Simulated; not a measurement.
Isolated molecules relaxed with PBE0-D4/def2-TZVP; ΔE leaves out vibrations. CCSD(T)/CBS is the MP2 limit (def2-TZVPP, def2-QZVPP) plus CCSD(T) − MP2 in def2-TZVPP, frozen cores. DFT in def2-TZVPP. B3LYP here is the variant with VWN-RPA as its local correlation; programs differ in this. Each species was taken in one conformer, which may not be the lowest.

`NC(O)(O)[SiH2]F` + CH₃NH₂ → `CN[SiH2]F` + `NC(O)O`  (ligand exchange at the Si–C bond)

| level | ΔE (kJ/mol) | difference from CCSD(T)/CBS |
| --- | --- | --- |
| PBE-D4 | -93.9 | 11.7 |
| r2SCAN-D4 | -102.7 | 2.9 |
| PBE0-D4 | -101.4 | 4.2 |
| B3LYP-D4 | -102.4 | 3.2 |
| ωB97X-V | -103.1 | 2.5 |
| ωB97M-V | -103.0 | 2.6 |
| B2PLYP | -108.2 | -2.6 |
| PBE | -96.6 | 9.0 |
| r2SCAN | -103.4 | 2.2 |
| PBE0 | -103.8 | 1.8 |
| B3LYP | -106.7 | -1.1 |
| HF/def2-TZVPP | -122.3 | -16.7 |
| MP2/def2-TZVPP | -109.6 | -4.0 |
| SCS-MP2/def2-TZVPP | -110.5 | -4.9 |
| CCSD/def2-TZVPP | -109.2 | -3.6 |
| CCSD(T)/def2-TZVPP | -106.4 | -0.8 |
| HF/def2-QZVPP | -123.4 | -17.8 |
| MP2/def2-QZVPP | -109.5 | -3.9 |
| SCS-MP2/def2-QZVPP | -110.4 | -4.8 |
| HF/CBS(def2) | -123.5 | -17.9 |
| MP2/CBS(def2) | -108.8 | -3.2 |
| CCSD/CBS(def2) | -108.4 | -2.8 |
| CCSD(T)/CBS | -105.6 | 0 |

Largest T1 diagnostic among the species: 0.012.

From PBE to PBE0 (25 % exact exchange), in def2-TZVPP and without D4, ΔE moves by −7.2 kJ/mol. The D4 term adds +4.3 kJ/mol with B3LYP and +2.4 kJ/mol with PBE0; it sums over pairs of atoms, weighted by their polarisabilities, and B3LYP, whose exchange is more repulsive, gets the larger term.

CCSD(T)/CBS has its own doubt, a few kJ/mol and more with outer-core shells, so smaller differences from it don't rank the levels.

Wall-clock times of runs on species here (7 to 12 atoms): PBE-D4/def2-TZVPP single point (4 runs), 1.1 to 7 s each on 2 to 4 threads; B3LYP-D4/def2-TZVPP single point (4 runs), 1.5 to 13 s each on 2 to 4 threads; MP2/def2-QZVPP single point (4 runs), 4.9 to 59 s each on 2 to 4 threads; PBE0-D4/def2-TZVP vibrational analysis (3 runs), 25 s to 3.2 min each on 2 threads. They ran on various AMD EPYC, Arm Neoverse and Intel Xeon processors (where recorded). Some hosts were shared, and the program was a development build.
